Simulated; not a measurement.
Breaking the Te1–Te2 bond in Te2 (multiplicity 3 held). Energies count from the point at 2.575 Å.


```tsv
level	energy at R = 10.299 Å (kcal/mol)
RO-HF/def2-TZVPP	132.80
U-HF/def2-TZVPP	31.51
RO-PBE/def2-TZVPP	103.96
U-PBE/def2-TZVPP	85.82
RO-r2SCAN/def2-TZVPP	114.40
U-B3LYP/def2-TZVPP	75.02
RO-wB97X-V/def2-TZVPP	202.51
RO-MP2/def2-TZVPP	13.78
U-MP2/def2-TZVPP	68.48
U-CCSD/def2-TZVPP	62.56
RO-CCSD(T)/def2-TZVPP	47.63
CASSCF(12,8)/def2-TZVPP	47.54
SC-NEVPT2 on CASSCF(12,8)/def2-TZVPP	60.66
FIC-MRCISD+Q on CASSCF(12,8)/def2-TZVPP	60.12
```

The rows run from 13.78 (RO-MP2/def2-TZVPP) to 202.51 kcal/mol (RO-wB97X-V/def2-TZVPP). In def2-TZVPP the value moves RO-HF 132.80, RO-MP2 13.78, RO-CCSD(T) 47.63, a shift of -85.18 from RO-HF to RO-CCSD(T). At this distance one restricted determinant is a poor reference, so the RO-CCSD(T) value (47.63, against 60.12 from FIC-MRCISD+Q), like the RO-MP2 one, shows a failure of the method and is not the bond's true energy. The 3 RO-functionals in def2-TZVPP without D3 or D4 span 98.55, from RO-PBE to RO-wB97X-V.

R- and RO- levels are restricted; in cc, def2 and unpolarised 6-31G sets they are followed outwards from rest. Unrestricted levels (U-) break spin symmetry where that is lower. Active spaces are followed from rest. Levels need not reach the same state.

Correlated levels freeze the cores. Filled d and f shells under p-block atoms count as core.

Doubts at one or more of the structures used: a restricted determinant that unrestricted orbitals would lower (RO-HF/def2-TZVPP, RO-PBE/def2-TZVPP, RO-r2SCAN/def2-TZVPP, RO-wB97X-V/def2-TZVPP, RO-MP2/def2-TZVPP, RO-CCSD(T)/def2-TZVPP); a spin-contaminated determinant (U-HF/def2-TZVPP, U-PBE/def2-TZVPP, U-B3LYP/def2-TZVPP, U-MP2/def2-TZVPP, U-CCSD/def2-TZVPP); T1 above 0.05 (U-CCSD/def2-TZVPP, RO-CCSD(T)/def2-TZVPP); the program's own flag: large difference (U-CCSD/def2-TZVPP); other coupled-cluster roots lie near (RO-CCSD(T)/def2-TZVPP).

Run with Gaussian orbitals. Values without a source in brackets are computed. In def2 rows elements past Kr take small-core potentials, without spin–orbit coupling.
